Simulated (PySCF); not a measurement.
C₄H₉, doublet, geometry from GFN2-xTB. Base run: TPSS/def2-SVP (PySCF).

PySCF was given this input:
```python
from pyscf import gto, scf, dft

mol = gto.M(
    atom='''
C     0.637305    1.870053   -0.013944
C     0.720085    0.402568   -0.007129
C    -0.680967   -0.259710    0.006131
C    -0.578777   -1.778271    0.013066
H    -1.570814   -2.224755    0.022342
H     0.521816    2.413063    0.904085
H     0.508790    2.403784   -0.935675
H    -0.039361   -2.121966    0.893137
H    -0.051852   -2.130863   -0.871042
H     1.245726    0.047094   -0.897555
H     1.258307    0.056056    0.879305
H    -1.235493    0.070423   -0.874191
H    -1.222996    0.079324    0.890842
''',
    basis='def2-svp',
    charge=0,
    spin=1,
    verbose=4,
)

mf = dft.UKS(mol)
mf.xc = 'tpss'
mf.kernel()
```

Each row names what was changed in the base input (with any setting that the change needs).

```json
[
 {"change": "base", "ΔE vs base (mEh)": "0.000", "fitting functions": "-", "dipole (D)": "0.36"},
 {"change": "auxbasis = cc-pvtz-jkfit", "ΔE vs base (mEh)": "-0.087", "fitting functions": "586", "dipole (D)": "0.36"},
 {"change": "auxbasis = even-tempered beta=1.6", "ΔE vs base (mEh)": "-0.002", "fitting functions": "1054", "dipole (D)": "0.36"},
 {"change": "auxbasis = cc-pvqz-jkfit", "ΔE vs base (mEh)": "-0.038", "fitting functions": "883", "dipole (D)": "0.36"},
 {"change": "auxbasis = default (with mf = mf.density_fit())", "ΔE vs base (mEh)": "-0.216", "fitting functions": "295", "dipole (D)": "0.36"},
 {"change": "auxbasis = def2-svp-ri", "ΔE vs base (mEh)": "-6.132", "fitting functions": "318", "dipole (D)": "0.36"},
 {"change": "auxbasis = cc-pvdz-jkfit", "ΔE vs base (mEh)": "-0.188", "fitting functions": "487", "dipole (D)": "0.36"},
 {"change": "auxbasis = even-tempered beta=2.0", "ΔE vs base (mEh)": "-0.023", "fitting functions": "700", "dipole (D)": "0.36"},
 {"change": "auxbasis = def2-universal-jkfit", "ΔE vs base (mEh)": "-0.095", "fitting functions": "462", "dipole (D)": "0.36"},
 {"change": "auxbasis = cc-pvtz-ri", "ΔE vs base (mEh)": "-0.359", "fitting functions": "594", "dipole (D)": "0.36"}
]
```

A fitting set is made for a task (jfit for Coulomb, jkfit for Coulomb and exchange, ri for correlation) and for a family of orbital bases.

Open shells are given as the SCF converged; they aren't shown to be the lowest states, and a large step between rows can be another state.
